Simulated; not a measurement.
Results of a calculation; reference values are marked as such.
Ni4+, 24 electrons, occupied as [Ne] 3s2 3p4 3d6 4f2 (not the ground configuration).

Code: a radial shooting solver on a logarithmic mesh with Libxc functionals. Model: non-relativistic Kohn-Sham, TPSS, spin-polarised, spherical densities, point nucleus; open shells are filled with parallel spins first; meta-GGA in the generalised Kohn-Sham scheme.

Energy parts (eV):
total: -40676.520
kinetic: 40651.859
electron-nucleus: -94878.907
Hartree: 15181.851
exchange-correlation: -1631.323

Orbitals (lengths in bohr, moments of r in powers of bohr):
orbital,occ.,eigenvalue (eV),<r>
1s up,1,-8247.339,0.05480
1s down,1,-8246.100,0.05479
2s up,1,-1071.379,0.2479
2s down,1,-1067.830,0.2474
2p up,3,-947.8889,0.2164
2p down,3,-944.3113,0.2160
3s up,1,-206.6560,0.7162
3s down,1,-195.6886,0.7229
3p up,3,-167.7508,0.7300
3p down,1,-157.0324,0.7397
3d up,5,-102.3457,0.7514
3d down,1,-92.3718,0.7728
4s up,0,-58.9637,1.806
4s down,0,-55.8062,1.812
4p up,0,-48.7407,1.986
4p down,0,-45.5872,1.966
4f up,2,-21.7383,2.999

The highest occupied level is 4f up at -21.738 eV. The configuration is held as typed, so some empty levels lie below it. Spin moment in Bohr magnetons: 8. Summed over all electrons, <r^2> = 28.56 bohr^2, which gives a Langevin (diamagnetic) susceptibility term of -22.6 x 10^-6 cm^3/mol.

The run behind this took 0.15 s on one thread (processor not recorded).
